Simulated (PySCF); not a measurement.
# Polonium: a sound run and one with changed settings

Sound run: Po [Xe] 4f14 5d10 6s2 6p4, Po⁺ [Xe] 4f14 5d10 6s2 6p3. Calculation: PySCF 2.14, in def2-TZVP with the def2 core potential (60 electrons) (6s5p3d2f, 50 functions); a scalar-relativistic core potential. The sound run starts from symmetry-adapted Hartree-Fock orbitals and uses a fine grid where one is needed.

Changed run: radial step 0.3 in ln r (0.13 in the sound run). This setting is unsound on purpose.

```csv
species,method,sound run (hartree),changed run (hartree),converged
Po,UHF,-236.72576,-236.72576,yes
Po,M06-L,-237.90698,-237.86882,yes
Po,PBE0,-237.79618,-237.79246,yes
Po⁺,UHF,-236.45900,-236.45900,yes
Po⁺,M06-L,-237.60192,-237.56894,yes
Po⁺,PBE0,-237.49174,-237.48801,yes
```

Ionisation energy of Po:

```
method  sound run (eV)  changed run (eV)
   UHF           7.259             7.259
 M06-L           8.301             8.160
  PBE0           8.284             8.285
```

A coarse radial grid mis-integrates the density and the exchange-correlation energy, with errors of either sign; Hartree-Fock needs no grid.

For comparison, NIST gives 8.418 eV between the lowest levels.

Cost: 16 of the runs behind this (PySCF) needed 0.04 to 2.1 s of wall time each (median 0.68 s), on one thread of Arm Neoverse V2. The hosts were shared with other jobs. Work shared with other runs, such as the integrals, isn't counted.
